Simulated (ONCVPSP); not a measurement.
## PBE ONCV dataset for No (Z = 102), fully relativistic all-electron reference.

ONCVPSP 4.0.1 was run on this input:

```
# ATOM AND REFERENCE CONFIGURATION
# atsym  z   nc   nv     iexc    psfile
  No 102.00   13    4        4      upf
#
#   n    l    f
    1    0    2.00
    2    0    2.00
    2    1    6.00
    3    0    2.00
    3    1    6.00
    3    2   10.00
    4    0    2.00
    4    1    6.00
    4    2   10.00
    4    3   14.00
    5    0    2.00
    5    1    6.00
    5    2   10.00
    5    3   14.00
    6    0    2.00
    6    1    6.00
    7    0    2.00
#
# PSEUDOPOTENTIAL AND OPTIMIZATION
# lmax
    3
#
#   l,   rc,      ep,       ncon, nbas, qcut
    0    2.20    0.00    3    6    4.20
    1    2.25    0.00    4    8    6.50
    2    1.85    0.40    5   10    5.30
    3    1.30    0.00    4    8   13.00
#
# LOCAL POTENTIAL
# lloc, lpopt,  rc(5),   dvloc0
    4    4    1.10    3.00
#
# VANDERBILT-KLEINMAN-BYLANDER PROJECTORs
# l, nproj, debl
    0    2    1.80
    1    1    3.00
    2    1    1.00
    3    3    1.80
#
# MODEL CORE CHARGE
# icmod, fcfact, rcfact
    3    2.50    1.40
#
# LOG DERIVATIVE ANALYSIS
# epsh1, epsh2, depsh
   -4.00    5.00    0.02
#
# OUTPUT GRID
# rlmax, drl
    6.00    0.01
#
# TEST CONFIGURATIONS
# ncnf
    4
# nvcnf
#   n    l    f
    4
    5    3   14.00
    6    0    2.00
    6    1    6.00
    7    0    1.00
#
    4
    5    3   14.00
    6    0    2.00
    6    1    6.00
    7    0    0.00
#
    4
    5    3   13.00
    6    0    2.00
    6    1    6.00
    7    0    0.00
#
    4
    5    3   12.00
    6    0    2.00
    6    1    6.00
    7    0    0.00
#
```

Command:

```bash
oncvpspr.x < No.dat > No.out
```

The program printed (shortened: citation, most of the input echo, consistency checks and plot data are left out):

```
ONCVPSP  (Optimized Norm-Conservinng Vanderbilt PSeudopotential)
relativistic version 4.0.1

#   n    l    f        energy (Ha)
    1    0    2.00    -5.5123662D+03
    2    0    2.00    -1.0721981D+03
    2    1    6.00    -7.9745986D+02    -1.0363260D+03
    3    0    2.00    -2.7901776D+02
    3    1    6.00    -2.0636392D+02    -2.6288780D+02
    3    2   10.00    -1.7160087D+02    -1.8225660D+02
    4    0    2.00    -7.5037523D+01
    4    1    6.00    -5.2109275D+01    -6.7590265D+01
    4    2   10.00    -3.8026898D+01    -4.0734363D+01
    4    3   14.00    -2.2276553D+01    -2.3037513D+01
    5    0    2.00    -1.7310123D+01
    5    1    6.00    -1.0141854D+01    -1.4216480D+01
    5    2   10.00    -5.1172626D+00    -5.7131626D+00
    5    3   14.00    -1.6853137D-01    -2.5411383D-01
    6    0    2.00    -2.3366751D+00
    6    1    6.00    -8.1218065D-01    -1.4185304D+00
    7    0    2.00    -1.5250059D-01

Reference configufation results
  iterations    35
  all-electron total energy (Ha)   -3.68120657D+04

Begin loop to  construct optimized pseudo wave functions
and semi-local pseudopoentials for all angular momenta

Calculating optimized projector #   1

 for l=   0

    Fraction of norm inside rc  0.982991
    Optimizing pswf for qcut=   4.20 a_B^-1,  ecut=   8.81 Ha
    Residual kinetic energy error=  2.63D-05 Ha

    Energy error per electron        Cutoff
         Ha          eV             Ha
         0.01000     0.27211        3.80
         0.00100     0.02721        4.99
         0.00010     0.00272        6.06
         0.00001     0.00027       20.51

Calculating optimized projector #   2

 for l=   0

    Fraction of norm inside rc  0.091739
    Optimizing pswf for qcut=   4.20 a_B^-1,  ecut=   8.81 Ha
    Residual kinetic energy error=  1.43D-04 Ha

    Energy error per electron        Cutoff
         Ha          eV             Ha
         0.01000     0.27211        2.89
         0.00100     0.02721        4.26
         0.00010     0.00272        9.76
         0.00001     0.00027       27.00

Calculating optimized projector #   1

 for l=   1

    Fraction of norm inside rc  0.856967
    Optimizing pswf for qcut=   6.51 a_B^-1,  ecut=  21.18 Ha
    Residual kinetic energy error=  1.52D-07 Ha

    Energy error per electron        Cutoff
         Ha          eV             Ha
         0.01000     0.27211        5.09
         0.00100     0.02721       12.18
         0.00010     0.00272       15.46
         0.00001     0.00027       17.83

Calculating optimized projector #   1

 for l=   1

    Fraction of norm inside rc  0.958475
    Optimizing pswf for qcut=   6.51 a_B^-1,  ecut=  21.18 Ha
    Residual kinetic energy error=  3.13D-08 Ha

    Energy error per electron        Cutoff
         Ha          eV             Ha
         0.01000     0.27211        7.57
         0.00100     0.02721        9.71
         0.00010     0.00272       11.38
         0.00001     0.00027       13.18

WARNING wellstate: moderately localized bound state found for n= 6 l=  2
WARNING scattering state with energy  0.05000000
WARNING will be used for the first projector

   Wellstate for l =  2  n =  6 kap= -3
     eigenvalue =   0.0500
     asymptotic potential =   0.5500
     half-point radius =  5.9871

Calculating optimized projector #   1

 for l=   2

    Fraction of norm inside rc  0.181135
    Optimizing pswf for qcut=   5.31 a_B^-1,  ecut=  14.09 Ha
    Residual kinetic energy error=  4.20D-05 Ha

    Energy error per electron        Cutoff
         Ha          eV             Ha
         0.01000     0.27211        4.48
         0.00100     0.02721        6.31
         0.00010     0.00272       12.15
         0.00001     0.00027       24.02

   Wellstate for l =  2  n =  6 kap=  2
     eigenvalue =   0.4000

Calculating optimized projector #   1

 for l=   2

    Fraction of norm inside rc  0.223772
    Optimizing pswf for qcut=   5.31 a_B^-1,  ecut=  14.09 Ha
    Residual kinetic energy error=  9.89D-05 Ha

    Energy error per electron        Cutoff
         Ha          eV             Ha
         0.01000     0.27211        5.06
         0.00100     0.02721        7.09
         0.00010     0.00272       14.08
         0.00001     0.00027       63.12

   Wellstate for l =  3  n =  6 kap= -4
     eigenvalue =   1.6315
     asymptotic potential =   2.1315
     half-point radius =  2.7807

   Wellstate for l =  3  n =  7 kap= -4
     eigenvalue =   3.4315
     asymptotic potential =   3.9315
     half-point radius =  2.9822

Calculating optimized projector #   1

 for l=   3

    Fraction of norm inside rc  0.742618
    Optimizing pswf for qcut=  12.99 a_B^-1,  ecut=  84.33 Ha
    Residual kinetic energy error=  5.43D-06 Ha

    Energy error per electron        Cutoff
         Ha          eV             Ha
         0.01000     0.27211       58.34
         0.00100     0.02721       68.02
         0.00010     0.00272       75.66
         0.00001     0.00027       82.40

Calculating optimized projector #   2

 for l=   3

    Fraction of norm inside rc  0.101076
    Optimizing pswf for qcut=  12.99 a_B^-1,  ecut=  84.33 Ha
    Residual kinetic energy error=  3.89D-06 Ha

    Energy error per electron        Cutoff
         Ha          eV             Ha
         0.01000     0.27211       54.17
         0.00100     0.02721       65.85
         0.00010     0.00272       74.64
         0.00001     0.00027       81.50

Calculating optimized projector #   3

 for l=   3

    Fraction of norm inside rc  0.067349
    Optimizing pswf for qcut=  12.99 a_B^-1,  ecut=  84.33 Ha
    Residual kinetic energy error=  1.02D-05 Ha

    Energy error per electron        Cutoff
         Ha          eV             Ha
         0.01000     0.27211       55.71
         0.00100     0.02721       67.77
         0.00010     0.00272       77.11
         0.00001     0.00027       84.61

   Wellstate for l =  3  n =  6 kap=  3
     eigenvalue =   1.5459

   Wellstate for l =  3  n =  7 kap=  3
     eigenvalue =   3.4119

Calculating optimized projector #   1

 for l=   3

    Fraction of norm inside rc  0.772412
    Optimizing pswf for qcut=  12.99 a_B^-1,  ecut=  84.33 Ha
    Residual kinetic energy error=  5.81D-06 Ha

    Energy error per electron        Cutoff
         Ha          eV             Ha
         0.01000     0.27211       59.21
         0.00100     0.02721       68.67
         0.00010     0.00272       76.14
         0.00001     0.00027       82.68

Calculating optimized projector #   2

 for l=   3

    Fraction of norm inside rc  0.095449
    Optimizing pswf for qcut=  12.99 a_B^-1,  ecut=  84.33 Ha
    Residual kinetic energy error=  4.59D-06 Ha

    Energy error per electron        Cutoff
         Ha          eV             Ha
         0.01000     0.27211       54.74
         0.00100     0.02721       66.16
         0.00010     0.00272       75.06
         0.00001     0.00027       81.97

Calculating optimized projector #   3

 for l=   3

    Fraction of norm inside rc  0.067829
    Optimizing pswf for qcut=  12.99 a_B^-1,  ecut=  84.33 Ha
    Residual kinetic energy error=  1.21D-05 Ha

    Energy error per electron        Cutoff
         Ha          eV             Ha
         0.01000     0.27211       56.42
         0.00100     0.02721       68.41
         0.00010     0.00272       77.68
         0.00001     0.00027       85.67

Construct Vanderbilt / Kleinmman-Bylander projectors

B matrix Hermiticity error, ll=  0  kap= -1
   1   2    2.6248D-04

  Orthonormal projector coefficients  9.0167E+00  1.6488E+00

B matrix Hermiticity error, ll=  3  kap= -4
   1   2    4.9931D-04
   1   3   -8.2544D-04
   2   3    2.0715D-04

  Orthonormal projector coefficients -1.5188E+01 -7.1117E+00 -1.3891E+00

B matrix Hermiticity error, ll=  3  kap=  3
   1   2    5.2637D-04
   1   3   -8.6674D-04
   2   3    2.0570D-04

  Orthonormal projector coefficients -1.5521E+01 -7.2927E+00 -1.4580E+00

 Orthonormal scalar projector coefficients, l =  1
  5.7286E+00  3.5910E-02

 Orthonormal spin-orbit projector coefficients, l =  1
  8.4406E-01 -4.8745E-01

 Orthonormal scalar projector coefficients, l =  2
  3.8767E+00  4.7241E-03

 Orthonormal spin-orbit projector coefficients, l =  2
 -1.4407E-01  8.4747E-02

 Orthonormal scalar projector coefficients, l =  3
 -1.5330E+01 -7.1892E+00 -1.4186E+00 -6.2152E-04 -4.9527E-06 -2.0387E-06

 Orthonormal spin-orbit projector coefficients, l =  3
  1.1416E-01  6.1110E-02 -3.0453E-02  2.1829E-02 -1.8120E-04 -4.3245E-05

Model core correction analysis
  based on d2Exc/dn_idn_j

d2excae - all-electron derivatives

   -1.283866D-02   -1.125087D-02   -8.002280D-03   -1.309944D-03
   -1.125082D-02   -1.663484D-02   -1.260076D-02   -8.805326D-04
   -8.002243D-03   -1.260076D-02   -1.380688D-02   -2.795077D-03
   -1.309772D-03   -8.804432D-04   -2.794483D-03   -2.327796D-02

d2excps - pseudofunction derivatives with no core correction

   -2.492840D-02   -2.172083D-02   -1.391186D-02   -1.989766D-03
   -2.172012D-02   -2.820595D-02   -1.557638D-02   -1.832213D-03
   -1.391178D-02   -1.557614D-02   -1.872337D-02   -3.519617D-03
   -1.989440D-03   -1.831412D-03   -3.518532D-03   -2.650992D-02

rms 2nd derivative error    6.251161E-03

rmatch, rhocmatch    0.8270   30.8414

Teter function model core charge with specified parameters

d2excps - pseudofunction derivatives with core correction

   -1.935907D-02   -1.721829D-02   -1.235912D-02   -1.715375D-03
   -1.721829D-02   -1.794354D-02   -1.400114D-02   -1.078565D-03
   -1.235901D-02   -1.400103D-02   -1.805462D-02   -3.436916D-03
   -1.715042D-03   -1.078334D-03   -3.435832D-03   -2.645018D-02

rms 2nd derivative error    3.415691E-03

Pseudoatom total energy -206.942412

Diagnostic tests using Vanderbilt-Kleinman-Bylander pseudopotentials
  relativistic with J = L +/- 1/2 projectors

   l  kap   rcore       rmatch      e in        delta e    norm test   slope test

   0  -1   2.2058495   2.2728239  -2.3366751   0.0000099   1.0002378   1.0002233
   0  -1   2.2058495   2.2728239  -0.1525006   0.0000077   1.0000662   0.9999806

   1  -2   2.2592683   2.3278645  -0.8121807  -0.0000016   0.9999968   1.0000032
   1   1   2.2592683   2.3278645  -1.4185304   0.0000004   1.0000021   0.9999960

   2  -3   1.8545325   1.9108401   0.0500000   0.0000057   1.0000012   1.0000012
   2   2   1.8545325   1.9108401   0.0249054   0.0000091   1.0000029   1.0000029

   3  -4   1.3030275   1.3425902  -0.1685314  -0.0000384   1.0002964   1.0003164
   3   3   1.3030275   1.3425902  -0.2541138   0.0000086   1.0003402   1.0002591
   3  -4   1.3030275   1.3425902   1.6314686  -0.0000161   1.0006325   1.0006325
   3   3   1.3030275   1.3425902   1.6118502  -0.0000060   1.0006464   1.0006464
   3  -4   1.3030275   1.3425902   3.4314686   0.0000924   1.0007024   1.0007024
   3   3   1.3030275   1.3425902   3.4155443   0.0001292   1.0006943   1.0006943

Diagnostic tests using Vanderbilt-Kleinman-Bylander pseudopotentials
  relativistic with scalar and spin-orbit non-local projectors

   l  kap   rcore       rmatch      e in        delta e    norm test   slope test

   0  -1   2.2058495   2.2728239  -2.3366751   0.0000099   1.0002378   1.0002233
   0  -1   2.2058495   2.2728239  -0.1525006   0.0000077   1.0000662   0.9999806

   1  -2   2.2592683   2.3278645  -0.8121807  -0.0000016   0.9999968   1.0000032
   1   1   2.2592683   2.3278645  -1.4185304   0.0000004   1.0000021   0.9999960

   2  -3   1.8545325   1.9108401   0.0500000   0.0000057   1.0000012   1.0000012
   2   2   1.8545325   1.9108401   0.0249054   0.0000091   1.0000029   1.0000029

   3  -4   1.3030275   1.3425902  -0.1685314  -0.0000371   1.0002969   1.0003180
   3   3   1.3030275   1.3425902  -0.2541138   0.0000098   1.0003406   1.0002604
   3  -4   1.3030275   1.3425902   1.6314686  -0.0000148   1.0006318   1.0006318
   3   3   1.3030275   1.3425902   1.6118502  -0.0000046   1.0006457   1.0006457
   3  -4   1.3030275   1.3425902   3.4314686   0.0000975   1.0007014   1.0007014
   3   3   1.3030275   1.3425902   3.4155443   0.0001340   1.0006934   1.0006934

Ghost test for J = L + 1/2

 Testing for bound ghosts
   n   l    E NL Schr. Eq   E Basis Diag.   E Cutoff

   1   0       -2.336665       -2.336403     26.68
   2   0       -0.152493       -0.132253     26.68

   2   1       -0.812182       -0.812149     44.04

   3   2       -0.006135        0.054772    128.36

   4   3       -0.168570       -0.164998    290.90

 Testing for highly-localized positive-energy ghosts
       l    <radius>/rc     E Basis Diag.   E Cutoff

       0        0.659252        1.072838     26.68  WARNING - GHOST(+)

       1        0.966690        1.072492     44.04  WARNING - GHOST(+)

Ghost test for J = L - 1/2

 Testing for bound ghosts
   n   l    E NL Schr. Eq   E Basis Diag.   E Cutoff

   1   0       -2.336665       -2.336403     26.68
   2   0       -0.152493       -0.132253     26.68

   2   1       -1.418530       -1.418484     44.04

   3   2       -0.018136        0.027383    128.36

   4   3       -0.254105       -0.251760    290.90

 Testing for highly-localized positive-energy ghosts
       l    <radius>/rc     E Basis Diag.   E Cutoff

       0        0.659252        1.072838     26.68  WARNING - GHOST(+)

Test configuration 0

   n   l kap    f        eae           eps        diff
   1   0  -1  2.0000-5512.36617853
   2   0  -1  2.0000-1072.19810599
   2   1  -2  4.0000 -797.45986321
   2   1   1  2.0000-1036.32603098
   3   0  -1  2.0000 -279.01776266
   3   1  -2  4.0000 -206.36392284
   3   1   1  2.0000 -262.88780202
   3   2  -3  6.0000 -171.60087321
   3   2   2  4.0000 -182.25660366
   4   0  -1  2.0000  -75.03752331
   4   1  -2  4.0000  -52.10927544
   4   1   1  2.0000  -67.59026545
   4   2  -3  6.0000  -38.02689764
   4   2   2  4.0000  -40.73436331
   4   3  -4  8.0000  -22.27655274
   4   3   3  6.0000  -23.03751263
   5   0  -1  2.0000  -17.31012336
   5   1  -2  4.0000  -10.14185410
   5   1   1  2.0000  -14.21647971
   5   2  -3  6.0000   -5.11726258
   5   2   2  4.0000   -5.71316264
   5   3  -4  8.0000   -0.16853137   -0.16856973   -3.84E-05
   5   3   3  6.0000   -0.25411383   -0.25410518    8.65E-06
   6   0  -1  2.0000   -2.33667513   -2.33666519    9.94E-06
   6   1  -2  4.0000   -0.81218065   -0.81218222   -1.57E-06
   6   1   1  2.0000   -1.41853043   -1.41853005    3.83E-07
   7   0  -1  2.0000   -0.15250059   -0.15249287    7.71E-06

    Total energies and differences
      AE_ref= -3.68120657E+04  AE_tst= -3.68120657E+04  dif=  0.00E+00
      PS_ref= -2.06942412E+02  PS_tst= -2.06942412E+02  dif= -6.88E-12
      PSP excitation error=  6.88E-12

Test configuration 1

   n   l kap    f        eae           eps        diff
   1   0  -1  2.0000-5512.62408459
   2   0  -1  2.0000-1072.45479444
   2   1  -2  4.0000 -797.71647338
   2   1   1  2.0000-1036.58291942
   3   0  -1  2.0000 -279.27356502
   3   1  -2  4.0000 -206.61969459
   3   1   1  2.0000 -263.14365903
   3   2  -3  6.0000 -171.85666015
   3   2   2  4.0000 -182.51242591
   4   0  -1  2.0000  -75.29339823
   4   1  -2  4.0000  -52.36516909
   4   1   1  2.0000  -67.84614151
   4   2  -3  6.0000  -38.28277865
   4   2   2  4.0000  -40.99024396
   4   3  -4  8.0000  -22.53234964
   4   3   3  6.0000  -23.29330525
   5   0  -1  2.0000  -17.56610202
   5   1  -2  4.0000  -10.39810512
   5   1   1  2.0000  -14.47250140
   5   2  -3  6.0000   -5.37382694
   5   2   2  4.0000   -5.96962065
   5   3  -4  8.0000   -0.42557400   -0.42581544   -2.41E-04
   5   3   3  6.0000   -0.51131381   -0.51155613   -2.42E-04
   6   0  -1  2.0000   -2.59539341   -2.59511772    2.76E-04
   6   1  -2  4.0000   -1.06953015   -1.06919861    3.32E-04
   6   1   1  2.0000   -1.67733132   -1.67699532    3.36E-04
   7   0  -1  1.0000   -0.36061392   -0.36058765    2.63E-05

    Total energies and differences
      AE_ref= -3.68120657E+04  AE_tst= -3.68118117E+04  dif=  2.54E-01
      PS_ref= -2.06942412E+02  PS_tst= -2.06688397E+02  dif=  2.54E-01
      PSP excitation error=  3.67E-05

Test configuration 2

   n   l kap    f        eae           eps        diff
   1   0  -1  2.0000-5512.92313096
   2   0  -1  2.0000-1072.75178847
   2   1  -2  4.0000 -798.01333273
   2   1   1  2.0000-1036.88023980
   3   0  -1  2.0000 -279.56910892
   3   1  -2  4.0000 -206.91518703
   3   1   1  2.0000 -263.43929167
   3   2  -3  6.0000 -172.15217599
   3   2   2  4.0000 -182.80799925
   4   0  -1  2.0000  -75.58904890
   4   1  -2  4.0000  -52.66084356
   4   1   1  2.0000  -68.14179402
   4   2  -3  6.0000  -38.57843123
   4   2   2  4.0000  -41.28589777
   4   3  -4  8.0000  -22.82786798
   4   3   3  6.0000  -23.58881733
   5   0  -1  2.0000  -17.86187511
   5   1  -2  4.0000  -10.69427670
   5   1   1  2.0000  -14.76833757
   5   2  -3  6.0000   -5.67043595
   5   2   2  4.0000   -6.26608056
   5   3  -4  8.0000   -0.72234757   -0.72297678   -6.29E-04
   5   3   3  6.0000   -0.80835503   -0.80906908   -7.14E-04
   6   0  -1  2.0000   -2.89457085   -2.89411202    4.59E-04
   6   1  -2  4.0000   -1.36472563   -1.36385604    8.70E-04
   6   1   1  2.0000   -1.97603055   -1.97519646    8.34E-04
   7   0  -1  0.0000   -0.59410565   -0.59410565    0.00E+00

    Total energies and differences
      AE_ref= -3.68120657E+04  AE_tst= -3.68113354E+04  dif=  7.30E-01
      PS_ref= -2.06942412E+02  PS_tst= -2.06212144E+02  dif=  7.30E-01
      PSP excitation error=  6.14E-05

Test configuration 3

   n   l kap    f        eae           eps        diff
   1   0  -1  2.0000-5513.52794579
   2   0  -1  2.0000-1073.36666032
   2   1  -2  4.0000 -798.62866164
   2   1   1  2.0000-1037.49275272
   3   0  -1  2.0000 -280.19378105
   3   1  -2  4.0000 -207.54011046
   3   1   1  2.0000 -264.06331977
   3   2  -3  6.0000 -172.77688525
   3   2   2  4.0000 -183.43230219
   4   0  -1  2.0000  -76.21272211
   4   1  -2  4.0000  -53.28409841
   4   1   1  2.0000  -68.76543425
   4   2  -3  6.0000  -39.20177069
   4   2   2  4.0000  -41.90929068
   4   3  -4  8.0000  -23.45221269
   4   3   3  6.0000  -24.21322807
   5   0  -1  2.0000  -18.48302182
   5   1  -2  4.0000  -11.31040736
   5   1   1  2.0000  -15.38869752
   5   2  -3  6.0000   -6.27973099
   5   2   2  4.0000   -6.87763255
   5   3  -4  7.4286   -1.29439498   -1.28745486    6.94E-03
   5   3   3  5.5714   -1.38493805   -1.37772850    7.21E-03
   6   0  -1  2.0000   -3.44867965   -3.45449916   -5.82E-03
   6   1  -2  4.0000   -1.86022223   -1.85890290    1.32E-03
   6   1   1  2.0000   -2.51113611   -2.51024356    8.93E-04
   7   0  -1  0.0000   -0.92602119   -0.92602119    0.00E+00

    Total energies and differences
      AE_ref= -3.68120657E+04  AE_tst= -3.68102946E+04  dif=  1.77E+00
      PS_ref= -2.06942412E+02  PS_tst= -2.05173996E+02  dif=  1.77E+00
      PSP excitation error=  2.73E-03

Test configuration 4

psatom_r: WARNING lschvkbb convergence error n,l,kap,iter=   4   3  -4

ea(ii),et,emin,emax -1.685697E-01 -1.854267E-01 -1.854267E-01 -1.854267E-01

psatom_r: WARNING lschvkbb convergence error n,l,kap,iter=   4   3  -4

ea(ii),et,emin,emax -1.685697E-01 -1.517128E-01 -1.517128E-01 -1.517128E-01

psatom_r: WARNING lschvkbb convergence error n,l,kap,iter=   1   0  -1

ea(ii),et,emin,emax -2.359307E+00 -2.123376E+00 -2.123376E+00 -2.123376E+00

psatom_r: WARNING lschvkbb convergence error n,l,kap,iter=   2   1  -2

ea(ii),et,emin,emax -8.306128E-01 -9.136741E-01 -9.136741E-01 -9.136741E-01

psatom_r: WARNING lschvkbb convergence error n,l,kap,iter=   2   0  -1

ea(ii),et,emin,emax -1.631560E-01 -1.468404E-01 -1.468404E-01 -1.468404E-01
run_config_r: WARNING for fully non-local PS atom,
 WARNING no output for configuration 5
```

The run took about 9.1 s on one core of a shared server CPU.
